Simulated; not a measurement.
All-electron atom: the polonium ion Po49+ in [Ar] 3d10 4s2 4p5 (the NIST ground configuration).

Method: Dirac Kohn-Sham, PBE, spin-unpolarised, spherical densities, finite nucleus; open shells fill j = l - 1/2 first; Fermi nuclear charge, rms radius 5.5628 fm; computed with a radial shooting solver on a logarithmic mesh with Libxc functionals.

Energy parts (hartree):
total: -20511.0220
kinetic: 24362.3533
electron-nucleus: -48549.9432
Hartree: 3981.4355
exchange-correlation: -304.8676

Orbitals (lengths in bohr, moments of r in powers of bohr):
| orbital | occ. | eigenvalue (hartree) | <1/r> |
|---|---|---|---|
| 1s1/2 | 2 | -3513.309 | 105.1 |
| 2s1/2 | 2 | -710.4785 | 26.14 |
| 2p1/2 | 2 | -687.1050 | 26.10 |
| 2p3/2 | 4 | -596.6803 | 20.54 |
| 3s1/2 | 2 | -239.7198 | 9.730 |
| 3p1/2 | 2 | -229.3639 | 9.640 |
| 3p3/2 | 4 | -208.3356 | 8.190 |
| 3d3/2 | 4 | -191.7809 | 8.072 |
| 3d5/2 | 6 | -187.2857 | 7.755 |
| 4s1/2 | 2 | -113.5687 | 4.666 |
| 4p1/2 | 2 | -109.0232 | 4.592 |
| 4p3/2 | 3 | -102.0646 | 4.095 |

The highest occupied level is 4p3/2 at -2777.3 eV. The electron density at the nucleus is 3.222e+06 e/bohr^3. The density falls to 0.001 e/bohr^3 at r = 0.88 bohr. For comparison, the ionisation energy in NIST's Atomic Spectra Database is 2803 eV (theoretical). In exact Kohn-Sham theory the highest level is minus the ionisation energy; the functional's error, spin-orbit coupling or QED terms that a run lacks, the filling of open shells and the uncertainty of a tabulated value can all part the two.

Beside tabulated values, note that spin-unpolarised runs miss the spin-polarisation part of the exchange energy of open shells.

Timing: the calculation behind this needed 0.09 s on one thread (processor not recorded).
